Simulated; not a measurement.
A made-up structure of CH₃BClF, closed shell:

F1  (0.397, 0.723, -1.615)
C2  (-0.045, 0.621, -0.307)
B3  (0.102, -0.815, 0.283)
Cl4  (-0.420, -1.079, 1.925)
H5  (-1.096, 0.941, -0.269)
H6  (-0.863, -1.243, 3.168)
H7  (0.549, -1.735, -0.324)
(Å)

It is relaxed with PBE-D4/def2-SVP and then PBE0-D4/def2-TZVP. Atoms count as bonded within 1.22 times the sum of their covalent radii (H–H: 0.88 Å). The end point is not checked to be a true minimum.

Problem. Does its bonding change? (Judge from chemistry; the calculation decides.)

Solution. The calculation gives: No: no bond forms or breaks.

Where it ends: The first stage lowers the energy by 2.95 eV in 12 steps. It ends as CH₃BClF ([F][CH][BH][ClH]):
```
7
angstrom
F -0.0569 0.6379 -1.6872
C -0.2259 0.3791 -0.3710
B 0.1691 -0.8496 0.2231
Cl -0.1218 -0.6582 2.1424
H -0.6848 1.2257 0.1337
H -1.1257 -1.4271 2.4403
H 0.6706 -1.8930 -0.0199
```

Labels in which every atom is bracketed show which atoms are joined, not bond orders.

For scale, one of the runs: PBE0-D4/def2-TZVP relaxation, 148 basis functions, launched by `dft run in.yaml --threads 2 --pin off --events-out ev --progress --plain --max-ram 4352MiB`. Hardware: 2 CPU threads of an Arm Neoverse V2, shared host. Wall time about 27 s.
